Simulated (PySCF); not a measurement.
BBr₂ (SMILES Br[B]Br), doublet, at a GFN2-xTB geometry; PBE0/6-31G (PySCF).

A correct input:

Here is a job for PySCF.
```python
from pyscf import gto, scf, dft

mol = gto.M(
    atom='''
Br   -1.63869422   -0.06612092   -0.00149032
B    -0.00355302    0.82485754   -0.03150358
Br    1.63920179   -0.05171587    0.00599083
''',
    basis='6-31g',
    spin=1,
    verbose=4,
)

mf = dft.UKS(mol)
mf.xc = 'pbe0'
mf.kernel()
```

It converges to -5171.75116 Eh.

Edit:
```diff
 mf = dft.UKS(mol)
-mf.xc = 'pbe0'
+mf.xc = '0.25*HF + 0.75*PBE + PBE'
 mf.kernel()
```

### Question
What does the program do after this edit?

### Answer
The text has no comma between exchange and correlation. The run ends without an error, but with the wrong result: -5358.78690 Eh against -5171.75116 Eh for the correct input (-187.04 Eh). Signs: functional in use 0.25*HF + 0.75*PBE + PBE in place of pbe0; <S^2> 0.78 in place of 0.75.

Edit:
```diff
 mf = dft.UKS(mol)
-mf.xc = 'pbe0'
+mf.xc = '0.25*HF + PBE, PBE'
 mf.kernel()
```

### Question
What happens when this is run?

### Answer
The exchange weights add up to more than one. The run ends without an error, but with the wrong result: -5217.48596 Eh against -5171.75116 Eh for the correct input (-45.73 Eh). Signs: functional in use 0.25*HF + PBE, PBE in place of pbe0; <S^2> 0.76 in place of 0.75.
